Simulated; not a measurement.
Problem. All-electron atom: Mt I in [Rn] 5f14 6d6.5 7s2 7p0.5 (fractional occupations, a model configuration). All-electron calculation, Dirac Kohn-Sham, PBEsol, spin-unpolarised, spherical densities, point nucleus; open shells are shared between the two j in proportion to 2j + 1. Program: a radial shooting solver on a logarithmic mesh with Libxc functionals. Some entries of the table are withheld. Estimate them.

orbital      occ.  eigenvalue (eV)  <r> (bohr)
1s1/2           2        -178882.3     0.01026
2s1/2           2        -35866.74     0.04221
2p1/2           2        -34711.70     0.03315
2p3/2           4        -25379.21     0.04606
3s1/2           2        -9524.329      0.1116
3p1/2           2        -9011.936      0.1038
3p3/2           4        -6768.490      0.1268
3d3/2           4        -6038.218      0.1082
3d5/2           6        -5643.717      0.1145
4s1/2           2        -2672.477      0.2399
4p1/2           2        -2433.432      0.2362
4p3/2           4        -1801.400      0.2787
4d3/2           4              (1)         (2)
4d5/2           6              (3)         (4)
4f5/2           6        -882.1675      0.2616
4f7/2           8        -851.8026      0.2670
5s1/2           2        -670.7122      0.4777
5p1/2           2        -567.6453      0.4880
5p3/2           4        -390.7499      0.5732
5d3/2           4        -246.4026      0.6110
5d5/2           6        -221.1383      0.6374
6s1/2           2              (5)      0.9983
6p1/2           2         -79.2924       1.079
5f5/2           6         -53.7738      0.7681
5f7/2           8         -48.8607      0.7877
6p3/2           4         -45.5155       1.326
7s1/2           2          -9.3714       2.624
6d3/2         2.6          -8.8404       1.853
6d5/2         3.9          -6.5399       2.019
7p1/2    0.166667          -3.3276       3.457
7p3/2    0.333333          -1.2804       5.037

Solution. 
(1) 4d3/2 eigenvalue (eV): -1449.468
(2) 4d3/2 <r> (bohr): 0.2704
(3) 4d5/2 eigenvalue (eV): -1345.025
(4) 4d5/2 <r> (bohr): 0.2819
(5) 6s1/2 eigenvalue (eV): -114.1368

Cost: the calculation behind this needed 0.28 s on one thread (processor not recorded).
